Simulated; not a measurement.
Results of a calculation; reference values are marked as such.
Cm XXIV, 73 electrons, occupied as [Xe] 4f14 5d5. Level of theory: scalar-relativistic Kohn-Sham, PBEsol, spin-polarised, spherical densities, finite nucleus; open shells are filled with parallel spins first (spin-orbit coupling, left out, can overturn this in heavy ions); Fermi nuclear charge, rms radius 5.8153 fm (a radial shooting solver on a logarithmic mesh with Libxc functionals).

Normalised radial functions P(r) = r R(r), r in bohr:

r,5s up,5s down
0.001717,0.2423,0.2438
0.002254,0.2742,0.2759
0.002935,0.3017,0.3036
0.003821,0.3209,0.3229
0.004976,0.3246,0.3266
0.006479,0.3036,0.3055
0.008505,0.2449,0.2464
0.01107,0.1422,0.1431
0.01442,-0.0082,-0.0082
0.01878,-0.1932,-0.1945
0.02445,-0.3739,-0.3763
0.03209,-0.4806,-0.4835
0.04179,-0.4164,-0.4190
0.05441,-0.1328,-0.1335
0.07085,0.3037,0.3057
0.093,0.6529,0.6570
0.1211,0.5540,0.5571
0.1577,-0.0782,-0.0794
0.2053,-0.8067,-0.8121
0.2674,-0.8674,-0.8716
0.3509,0.0611,0.0646
0.457,1.2035,1.2122
0.595,1.5986,1.5994
0.7748,1.1112,1.1038
1.009,0.4358,0.4318
1.324,0.0849,0.0847
1.724,0.0078,0.0079
2.245,0.0003,0.0003

5s up: eigenvalue -882.51 eV, 4 radial nodes at r = 0.0142, 0.0593, 0.154, 0.346 bohr, <r> = 0.594 bohr, 90 % of the charge inside 0.830 bohr. 5s down: eigenvalue -875.82 eV, 4 radial nodes at r = 0.0142, 0.0593, 0.154, 0.346 bohr, <r> = 0.592 bohr, 90 % of the charge inside 0.828 bohr.

The run behind this needed 0.28 s of wall time on one thread (processor not recorded).
